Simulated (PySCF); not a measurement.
# Basis-set dependence of population analyses: `C/N=C/[BH2-][PH3+]`

C₂H₉BNP.
SMILES with atom numbers: `[CH3:1]/[N:2]=[CH:3]/[BH2-:4][PH3+:5]` (hydrogens: H6, H7, H8 on C1; H9 on C3; H10, H11 on B4; H12, H13, H14 on P5)

PBE0 throughout (PySCF), one geometry, spherical d and f functions. The structure is a single PBE0-D3(BJ)/def2-SVP conformer in the gas phase; no vibrational or solvent corrections. Atoms taken as equivalent share a column and are averaged. The first 7 of 9 kinds of atom are listed.

Mulliken charges (e):

| basis | functions | C1 | N2 | C3 | B4 | P5 | H6/H7/H8 | H9 |
| --- | --- | --- | --- | --- | --- | --- | --- | --- |
| STO-3G | 38 | -0.166 | -0.296 | -0.055 | -0.092 | +0.502 | +0.079 | +0.044 |
| 6-31G | 67 | -0.365 | -0.417 | -0.025 | -0.134 | +0.246 | +0.167 | +0.127 |
| 6-31G* | 92 | -0.391 | -0.386 | +0.015 | -0.207 | +0.143 | +0.170 | +0.132 |
| def2-SVP | 119 | +0.048 | -0.361 | +0.048 | -0.202 | +0.252 | +0.035 | +0.027 |
| 6-311+G(2d,p) | 197 | -0.330 | -0.096 | -0.157 | -0.169 | -0.013 | +0.132 | +0.079 |
| def2-TZVP | 215 | -0.278 | -0.244 | -0.023 | -0.264 | +0.062 | +0.115 | +0.082 |

IAO charges (e):

```csv
basis,functions,C1,N2,C3,B4,P5,H6/H7/H8,H9
STO-3G,38,-0.330,-0.246,-0.118,-0.376,+0.578,+0.129,+0.092
6-31G,67,-0.334,-0.312,-0.065,-0.427,+0.468,+0.143,+0.103
6-31G*,92,-0.301,-0.325,-0.042,-0.446,+0.590,+0.134,+0.097
def2-SVP,119,-0.290,-0.319,-0.042,-0.461,+0.605,+0.130,+0.093
"6-311+G(2d,p)",197,-0.308,-0.331,-0.048,-0.471,+0.612,+0.138,+0.102
def2-TZVP,215,-0.308,-0.330,-0.048,-0.473,+0.617,+0.138,+0.102
```

Some averages cover members that differ in this geometry, most widely: H6/H7/H8, IAO in 6-31G +0.117 to +0.155; H6/H7/H8, Mulliken in 6-31G +0.142 to +0.180; H6/H7/H8, IAO in 6-311+G(2d,p) +0.114 to +0.150; H6/H7/H8, Mulliken in 6-311+G(2d,p) +0.108 to +0.144 e.

**Question.** Which scheme is steadiest as the basis changes?

**Answer.** Largest range over the bases for any column: IAO 0.15 e, Mulliken 0.52 e. IAO charges move least and Mulliken charges most, counted in e. Without the minimal STO-3G basis the ranges are IAO 0.15, Mulliken 0.44 e.

**Question.** How much do the charges still move between the two largest bases, 6-311+G(2d,p) and def2-TZVP?

**Answer.** At most, over all atoms: Mulliken 0.148 e, IAO 0.005 e.

**Question.** What do the same runs give for the total energy, the frontier levels and the dipole moment?

**Answer.** 
```tsv
basis	energy (Eh)	HOMO (eV)	LUMO (eV)	μ (D)
STO-3G	-496.3993	-3.67	4.11	4.03
6-31G	-502.0982	-6.45	0.67	2.72
6-31G*	-502.1862	-6.66	0.62	2.53
def2-SVP	-501.9905	-6.70	0.47	2.71
6-311+G(2d,p)	-502.2706	-6.94	-0.21	2.44
def2-TZVP	-502.2836	-6.90	0.20	2.43
```

The dipole is fixed by the density alone, so its range of 1.60 D shows that the density itself changes with the basis, not only its division among atoms.

Wall-clock times with 14 atoms in the input: PBE0/STO-3G NMR shielding, 3.2 s; PBE0/6-31G NMR shielding, 6.4 s; PBE0/6-31G* NMR shielding, 8.8 s; PBE0/def2-SVP NMR shielding, 12 s; PBE0/6-311+G(2d,p) NMR shielding, 28 s; PBE0/def2-TZVP NMR shielding, 29 s. They ran on one thread (processor not recorded). The times give a sense of scale, and aren't a controlled comparison.
